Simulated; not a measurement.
Reactions of FH$_{7}$N$_{2}$O$_{2}$Si$_{2}$ (`N[SiH](O)O[SiH](N)F`).

Calculated with an electronic-structure code (gas phase, PBE0-D4/def2-TZVP geometries, no zero-point term in ΔE). CBS: MP2 limit from def2 TZ/QZ plus the TZ coupled-cluster correction, frozen cores. This one scheme is used for every species. Functionals use def2-TZVPP. B3LYP here is the variant with VWN-RPA as its local correlation; programs differ in this. def2 core potentials past Kr. For Ge, Hf outer-core shells are correlated without core-valence functions, which leaves a few kJ/mol of doubt a bond. Scalar relativity is left out up to krypton. One conformer a species, not always the lowest.

```json
{"reaction": "`N[Si@H](F)O[Si@@H](N)O` + H₂S → `N[SiH](F)S` + `N[SiH](O)O`", "CCSD(T)/CBS(def2) (kJ/mol)": "72"}
{"reaction": "`N[Si@H](F)O[Si@@H](N)O` + `[F][Hf]([F])([F])[Cl]` → `N[Si@H](Cl)O[Si@@H](N)O` + `[F][Hf]([F])([F])[F]`", "CCSD(T)/CBS(def2) (kJ/mol)": "?"}
{"reaction": "`N[Si@H](F)O[Si@@H](N)O` + `[NH2][GeH2][NH2]` → `[NH2][GeH2][NH][SiH](N)F` + `N[SiH](O)O`", "CCSD(T)/CBS(def2) (kJ/mol)": "46"}
{"reaction": "`N[Si@H](F)O[Si@@H](N)O` + H–F → `N[SiH](O)F` + `N[SiH](O)F`", "CCSD(T)/CBS(def2) (kJ/mol)": "-22"}
{"reaction": "`N[Si@H](F)O[Si@@H](N)O` + `N[SiH](N)F` → `N[Si@H](F)N[Si@H](N)F` + `N[SiH](O)O`", "CCSD(T)/CBS(def2) (kJ/mol)": "58"}
{"reaction": "`N[Si@H](F)O[Si@@H](N)O` + CH₃NH₂ → `CN[SiH](N)O` + `N[SiH](O)F`", "CCSD(T)/CBS(def2) (kJ/mol)": "67"}
{"reaction": "`N[Si@H](F)O[Si@@H](N)O` + `CF` → `N[SiH](F)CF` + `N[SiH](O)O`", "CCSD(T)/CBS(def2) (kJ/mol)": "?"}
{"reaction": "`N[Si@H](F)O[Si@@H](N)O` + `N[SiH2]N` → `N[SiH2]N[SiH](N)F` + `N[SiH](O)O`", "CCSD(T)/CBS(def2) (kJ/mol)": "54"}
```

Question: Fill in the missing values. (Best estimate.)

Answer: Computed: `N[Si@H](F)O[Si@@H](N)O` + `[F][Hf]([F])([F])[Cl]` → `N[Si@H](Cl)O[Si@@H](N)O` + `[F][Hf]([F])([F])[F]`: +36.3 kJ/mol; `N[Si@H](F)O[Si@@H](N)O` + `CF` → `N[SiH](F)CF` + `N[SiH](O)O`: +155.3 kJ/mol.

Largest T1 diagnostic: 0.016, for `[F][Hf]([F])([F])[F]`.

Wall-clock times of runs on species here (2 to 14 atoms): PBE0-D4/def2-TZVPP single point (19 runs), 0.15 to 9 s each on 2 to 4 threads, plus one NVIDIA H100 GPU for 5 of the runs; PBE0-D4/def2-TZVP vibrational analysis (13 runs), 1.2 s to 2.3 min each on 2 to 4 threads. They ran on various AMD EPYC, Arm Neoverse and Intel Xeon processors (where recorded). Some hosts and some GPUs were shared, and the program was a development build.
